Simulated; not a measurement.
Reaction (redistribution): `B[SiH](Cl)Br` + `CB(N)Cl` → `BB(C)Cl` + `N[SiH](Cl)Br`

Calculated with an electronic-structure code (gas phase, PBE0-D4/def2-TZVP geometries, no zero-point term in ΔE). CCSD(T)/CBS is the MP2 limit (def2-TZVPP, def2-QZVPP) plus CCSD(T) − MP2 in def2-TZVPP, frozen cores. This one scheme is used for every species. DFT in def2-TZVPP. HSE06 is defined as in plane-wave codes. For Br outer-core shells are correlated without core-valence functions, which leaves a few kJ/mol of doubt a bond. Scalar relativity is left out up to krypton. Each species was taken in one conformer, which may not be the lowest. Close contacts that the SMILES don't draw, and that count in the energies: Br···B 2.50 Å in `B[SiH](Cl)Br`.

```json
{"level": "PBE-D4", "ΔE (kJ/mol)": "76.9", "difference from CCSD(T)/CBS": "20.8"}
{"level": "r2SCAN0-D4", "ΔE (kJ/mol)": "60.9", "difference from CCSD(T)/CBS": "4.8"}
{"level": "HSE06-D4", "ΔE (kJ/mol)": "68.7", "difference from CCSD(T)/CBS": "12.6"}
{"level": "CAM-B3LYP-D4", "ΔE (kJ/mol)": "53.7", "difference from CCSD(T)/CBS": "-2.4"}
{"level": "ωB97X-V", "ΔE (kJ/mol)": "53.8", "difference from CCSD(T)/CBS": "-2.3"}
{"level": "HF/def2-TZVPP", "ΔE (kJ/mol)": "24.3", "difference from CCSD(T)/CBS": "-31.8"}
{"level": "SCS-MP2/def2-TZVPP", "ΔE (kJ/mol)": "54.0", "difference from CCSD(T)/CBS": "-2.1"}
{"level": "CCSD/def2-TZVPP", "ΔE (kJ/mol)": "53.8", "difference from CCSD(T)/CBS": "-2.3"}
{"level": "CCSD(T)/def2-TZVPP", "ΔE (kJ/mol)": "60.1", "difference from CCSD(T)/CBS": "4.0"}
{"level": "MP2/CBS(def2)", "ΔE (kJ/mol)": "56.4", "difference from CCSD(T)/CBS": "0.3"}
{"level": "CCSD(T)/CBS", "ΔE (kJ/mol)": "56.1", "difference from CCSD(T)/CBS": "0"}
```

Task: What do rigid-rotor, harmonic-oscillator terms from PBE0-D4/def2-TZVP frequencies (298.15 K, 1 bar) make of the CCSD(T)/CBS value? (An estimate is asked.)

Result: Computed: ΔZPE = -7.8 kJ/mol, ΔH = +50.6 kJ/mol, ΔS = 18 J/(mol·K), ΔG = +45.2 kJ/mol.

Largest T1 diagnostic among the species: 0.011.

From PBE to PBE0 (25 % exact exchange), in def2-TZVPP and without D4, ΔE moves by −8.4 kJ/mol. Leaving LDA and LC-ωPBE aside and taking each functional with its dispersion term where it has one, the values, not all of them listed here, spread over 29.4 kJ/mol, from BHLYP-D4 to PBE-D4. LDA lies +13.6 kJ/mol from PBE without D4.

CCSD(T)/CBS has its own doubt, a few kJ/mol and more with outer-core shells, so smaller differences from it don't rank the levels.

Wall-clock times of runs on species here (7 to 9 atoms): PBE-D4/def2-TZVPP single point (4 runs), 2.1 to 3.1 s each; PBE0-D4/def2-TZVPP single point (4 runs), 2.4 to 3.7 s each; B3LYP-D4/def2-TZVPP single point (4 runs), 3.7 to 6 s each; wB97X-V/def2-TZVPP single point (4 runs), 6 to 11 s each; PBE0-D4/def2-TZVP relaxation (4 runs), 18 to 60 s each; PBE0-D4/def2-TZVP vibrational analysis (4 runs), 90 s to 2.4 min each. They ran on 2 to 4 threads of various AMD EPYC and Arm Neoverse processors. The hosts were shared, and the program was a development build.
